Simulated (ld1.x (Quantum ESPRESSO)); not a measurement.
What one change does to a pseudopotential (astatine, TM)

At, norm-conserving Troullier–Martins (Kleinman–Bylander form), made with ld1.x (Quantum ESPRESSO) 7.5 (PBE, scalar-relativistic). Core [Xe] 4f14 5d10, reference 6s2 6p5. Waves: 6p (bound): rc 2.30 bohr; 6d channel at 0.15 Ry: rc 2.30 bohr; 6s (bound): rc 1.60 bohr. Local part: the s channel. Core correction: a·sin(br)/r model core, default radius (core density twice the valence density).

Change: wave 6s (bound): rc 1.60 bohr becomes 6s (bound): rc 2.14 bohr.

Cutoffs: the cutoffs (Ry, on a coarse ladder) from which the occupation-weighted sum of valence levels, in a spherical-Bessel basis at the reference potential, stays within 10 and 1 mRy of its value at 400 Ry; they do not see the model core or the augmentation charge, which bear on the density cutoff. Errors are all-electron minus pseudo energies relative to the spin-unpolarised reference configuration.

How do hardness, ghosts and transferability respond?

The potential gets softer (35 Ry and 70 Ry → 30 Ry and 50 Ry); both files keep a bound ghost (d); the errors of the 7 common tests hardly move. A larger radius leaves more room for a smooth pseudo-wave, so fewer plane waves are needed.

```tsv
quantity	base	changed
cutoff, loose	35 Ry	30 Ry
cutoff, tight	70 Ry	50 Ry
loose cutoff by channel (10 mRy a level)	p 12 Ry, s 30 Ry	p 12 Ry, s 21 Ry
bound ghosts	d	d
error for 6s2 6p4, meV [ΔE 10.48 eV]	-7.9	-7.6
error for 6s2 6p3, meV [ΔE 29.19 eV]	-37	-35
error for 6s2 6p2, meV [ΔE 56.81 eV]	-117	-112
error for 6s2 6p4.5, meV [ΔE 4.27 eV]	-2.6	-2.5
error for 6s2 6p1, meV [ΔE 93.93 eV]	-296	-284
error for 6s1 6p6, meV [ΔE 12.87 eV]	-29	-33
error for 6s2 6p5.3, meV [ΔE -1.68 eV]	+0.7	+0.7
s: phases at 2.49 bohr within 0.05 rad from the reference energy up to (Ry; the scan ends near 5)	2.1	1.8
p: phases at 2.49 bohr within 0.05 rad from the reference energy up to (Ry; the scan ends near 5)	3.5	3.3
d: phases at 2.49 bohr within 0.05 rad from the reference energy up to (Ry; the scan ends near 5)	0.8	0.8
```

 A true bound ghost makes a file unfit for plane-wave use even where its test errors are small: the radial tests pick states by their node count and pass the ghost by.

Timing: of two timed runs behind this, the shorter took 1.6 s of wall time and the longer 1.7 s, on one thread (processor not recorded).
